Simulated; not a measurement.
The structure below was handed to an optimiser as a first guess. TaO2Cl, start shape: T-shaped, trans O/O.

```xyz
4

Ta    -0.6912     0.0000     0.0000
O     -0.6912     0.0000     2.1589
O     -0.6912     0.0000    -2.1589
Cl     2.0735     0.0000     0.0000
```
Charge 0, spin multiplicity 1.

Calculation: PBE-D3(BJ)/def2-TZVP with def2 ECPs, restricted as run.

After 9 energy evaluations the energy has fallen by 167.9 kcal/mol and the intended bonds are there, in a shape that is trigonal planar. The end point (C2v): first-order saddle, 135i cm⁻¹. The lowest imaginary mode moves mainly O2, O3. The symmetry of the start probably held the run here.
Followed downhill from there, the structure relaxes by a further 8.30 kcal/mol and now the bonds are those of the previous point, in a shape that is pyramidal, angles summing to 322° (now against before: Cl–Ta 2.32 against 2.37 Å; sorted bond angles differing by up to 17°). The end point (Cs): minimum.

Final distances Ta1–O2 1.745 Å, Ta1–O3 1.745 Å, Ta1–Cl4 2.319 Å; angles at Ta1 105, 108, 108°.

Spin–orbit coupling is left out, which matters for heavy atoms. Bonds are judged by distance (1.2 times the sum of covalent radii, 1.32 for bridging hydrogen, 1.5 where pieces are held stiffly; atoms across a flat four-ring of two O, N, S or halogen bridges, and doubly bridged s-block atoms, are not joined).
